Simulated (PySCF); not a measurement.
Intended: C₄H₁₁O (SMILES CC[OH+]CC), charge +1, singlet, at a GFN2-xTB geometry, BHANDHLYP/6-31G run with PySCF.

Here is a job for PySCF.
```python
from pyscf import gto, scf, dft

mol = gto.M(
    atom='''
C    -2.25122591    0.06064377    0.65415840
C    -0.92094323   -0.60111306    0.37739847
O    -0.19153571    0.22143476   -0.60040475
C     1.21815747   -0.12630993   -0.83176286
C     2.13034916    0.35851705    0.27132340
H    -2.83503495   -0.57472438    1.31406160
H    -2.81596282    0.19697782   -0.26452301
H    -2.12406238    1.02290730    1.14611971
H    -0.32921228   -0.70936439    1.28912183
H    -1.05116939   -1.57576901   -0.09649083
H    -0.23597165    1.15534499   -0.29892657
H     1.25252396   -1.21057016   -0.94616196
H     1.46922585    0.34022352   -1.78746515
H     1.91906507   -0.12224610    1.22318911
H     3.15598729    0.11667346    0.00645505
H     2.06887200    1.43864206    0.39115389
''',
    basis='6-31g',
    charge=1,
    verbose=4,
)

mf = dft.RKS(mol)
mf.xc = '50*HF + 0.5*B88, LYP'
mf.kernel()
```

It wrote (shortened):

```
cycle= 29 E= -2275.96702665207  delta_E= -3.49e-05  |g|= 0.176  |ddm|= 0.0819
  HOMO = -53.5682084999269  LUMO = -10.7341240762439  gap/eV = 1165.57481
cycle= 30 E= -2275.96543604552  delta_E= 0.00159  |g|= 0.145  |ddm|= 0.147
  HOMO = -53.5543531868334  LUMO = -10.7759339227376  gap/eV = 1164.06008
cycle= 31 E= -2275.96358736037  delta_E= 0.00185  |g|= 0.129  |ddm|= 0.12
  HOMO = -53.549904539477  LUMO = -10.7876677801542  gap/eV = 1163.61973
cycle= 32 E= -2275.96379461928  delta_E= -0.000207  |g|= 0.125  |ddm|= 0.0658
  HOMO = -53.5533236567666  LUMO = -10.7813748521533  gap/eV = 1163.88401
cycle= 33 E= -2275.96640653909  delta_E= -0.00261  |g|= 0.124  |ddm|= 0.134
  HOMO = -53.5528872636293  LUMO = -10.7719152939665  gap/eV = 1164.12954
cycle= 34 E= -2275.96361892657  delta_E= 0.00279  |g|= 0.124  |ddm|= 0.126
  HOMO = -53.5539109100939  LUMO = -10.7742554948024  gap/eV = 1164.09372
cycle= 35 E= -2275.96575060448  delta_E= -0.00213  |g|= 0.124  |ddm|= 0.102
  HOMO = -53.5511687878795  LUMO = -10.7807952822613  gap/eV = 1163.84114
cycle= 36 E= -2275.9648922044  delta_E= 0.000858  |g|= 0.124  |ddm|= 0.0556
  HOMO = -53.5532757254668  LUMO = -10.7777699404463  gap/eV = 1163.98080
cycle= 37 E= -2275.96430972325  delta_E= 0.000582  |g|= 0.123  |ddm|= 0.0433
  HOMO = -53.5519782124946  LUMO = -10.7792709456457  gap/eV = 1163.90465
cycle= 38 E= -2275.96433017815  delta_E= -2.05e-05  |g|= 0.123  |ddm|= 0.0101
  HOMO = -53.5497836568892  LUMO = -10.7833316589628  gap/eV = 1163.73443
cycle= 39 E= -2275.96350076464  delta_E= 0.000829  |g|= 0.118  |ddm|= 0.0557
  HOMO = -53.5503195591254  LUMO = -10.7755217094988  gap/eV = 1163.96154
cycle= 40 E= -2275.96187772338  delta_E= 0.00162  |g|= 0.115  |ddm|= 0.0825
  HOMO = -53.5528737039029  LUMO = -10.7638553020876  gap/eV = 1164.34850
cycle= 41 E= -2275.95581318602  delta_E= 0.00606  |g|= 0.115  |ddm|= 0.363
  HOMO = -53.5537885249995  LUMO = -10.7656501419876  gap/eV = 1164.32455
cycle= 42 E= -2275.95681470815  delta_E= -0.001  |g|= 0.114  |ddm|= 0.0558
  HOMO = -53.5542212359765  LUMO = -10.7661354443926  gap/eV = 1164.32312
cycle= 43 E= -2275.95938354237  delta_E= -0.00257  |g|= 0.113  |ddm|= 0.138
  HOMO = -53.5550057940355  LUMO = -10.7699611965813  gap/eV = 1164.24036
cycle= 44 E= -2275.96162634261  delta_E= -0.00224  |g|= 0.112  |ddm|= 0.118
  HOMO = -53.5539504822129  LUMO = -10.7714897615925  gap/eV = 1164.17005
cycle= 45 E= -2275.96089907561  delta_E= 0.000727  |g|= 0.112  |ddm|= 0.0347
  HOMO = -53.5541527618646  LUMO = -10.7723510341775  gap/eV = 1164.15212
cycle= 46 E= -2275.9608066391  delta_E= 9.24e-05  |g|= 0.111  |ddm|= 0.0223
  HOMO = -53.5545700060488  LUMO = -10.7742038112741  gap/eV = 1164.11306
cycle= 47 E= -2275.96122678908  delta_E= -0.00042  |g|= 0.111  |ddm|= 0.0294
  HOMO = -53.5500171423933  LUMO = -10.7824176910985  gap/eV = 1163.76566
cycle= 48 E= -2275.96221647384  delta_E= -0.00099  |g|= 0.111  |ddm|= 0.0465
  HOMO = -53.5505593727184  LUMO = -10.7823522463597  gap/eV = 1163.78219
cycle= 49 E= -2275.96228383275  delta_E= -6.74e-05  |g|= 0.111  |ddm|= 0.00487
  HOMO = -53.5506447719282  LUMO = -10.7812401584002  gap/eV = 1163.81478
cycle= 50 E= -2275.96235463187  delta_E= -7.08e-05  |g|= 0.111  |ddm|= 0.0117
SCF not converged.
SCF energy = -2275.96235463187
```

Q: Why isn't this the intended calculation, and what should change?

A: Exact exchange was typed in per cent. The run doesn't converge: `SCF not converged.`. Mend: '0.5*HF + 0.5*B88, LYP'.
```diff
 mf = dft.RKS(mol)
-mf.xc = '50*HF + 0.5*B88, LYP'
+mf.xc = 'bhandhlyp'
 mf.kernel()
```
The mended run converges to -233.76238 Eh.
